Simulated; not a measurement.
One change: `[OH][GeH]([F])[SH]` becomes `C[O][GeH]([OH])[F]`.

PBE0-D4/def2-TZVP geometries, multiplicity 1. Each molecule was computed in one conformer, which needn't be the lowest.

Scalar relativity is left out up to krypton.

| property | `[OH][GeH]([F])[SH]` |
| --- | --- |
| size of the dipole moment (PBE/def2-TZVPP) / D | 1.96 |
| HOMO energy (B3LYP/def2-TZVPP) / eV | -7.76 |
| LUMO energy (ωB97M-V/def2-TZVPP) / eV | 1.69 |
| LUMO energy (PBE/def2-TZVPP) / eV | -1.23 |
| LUMO energy (B3LYP/def2-TZVPP) / eV | -0.58 |
| HOMO–LUMO gap (PBE/def2-TZVPP) / eV | 5.49 |

Q: Give the same properties after the change, and the shifts. (An estimate is asked.)

A: the program gave:
```csv
property,`C[O][GeH]([OH])[F]`,shift
size of the dipole moment (PBE/def2-TZVPP) / D,0.72,-1.24
HOMO energy (B3LYP/def2-TZVPP) / eV,-8.26,-0.50
LUMO energy (ωB97M-V/def2-TZVPP) / eV,1.96,0.27
LUMO energy (PBE/def2-TZVPP) / eV,-0.79,0.44
LUMO energy (B3LYP/def2-TZVPP) / eV,-0.16,0.42
HOMO–LUMO gap (PBE/def2-TZVPP) / eV,6.09,0.60
```

With PBE0 the HOMO falls by 0.49 eV and the LUMO rises by 0.47 eV, so the gap widens by about 0.96 eV. PBE moves the HOMO by -0.16 eV and ωB97M-V by -0.71 eV. Dipoles are sizes alone; their direction can turn.

B3LYP here is the variant with VWN-RPA as its local correlation; programs differ in this.

Positive LUMOs are unbound, so they and the gaps depend on the basis.

Wall-clock times of runs on species here (7 to 10 atoms): PBE0-D4/def2-TZVPP single point (2 runs), 4 to 4.6 s each; PBE0-D4/def2-TZVP vibrational analysis, 2.4 min. They ran on 2 threads of AMD EPYC 7R13 or Arm Neoverse V1. The hosts were shared with other jobs. The program was a development build.
